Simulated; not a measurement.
Task: Coulomb parameter of the 4d shell of neutral niobium in the model configuration [Kr] 4d3.5 5s1.5, as a second difference U = [E(n + 0.5) + E(n - 0.5) - 2 E(n)] / (0.5)^2 with all orbitals relaxed. "Bare": the charge of the atom changes with n. "Screened": the 5s shell takes up the change at fixed total charge, which measures U(4d,4d) + U(5s,5s) - 2 U(4d,5s). Calculated with a radial shooting solver on a logarithmic mesh with Libxc functionals: scalar-relativistic Kohn-Sham, SCAN, spin-unpolarised, spherical densities, finite nucleus; meta-GGA in the generalised Kohn-Sham scheme; Fermi nuclear charge, rms radius 4.324 fm. Estimate both.

Result: U(bare) = 7.544 eV, U(screened by 5s) = 0.875 eV, against the Slater integral F0(4d,4d) = 11.792 eV with frozen orbitals. The step up makes a negative ion, whose loosely bound charge lowers the bare value.

Run times: 5 timed runs behind this took 0.15 s of wall time each, on one thread (processor not recorded).
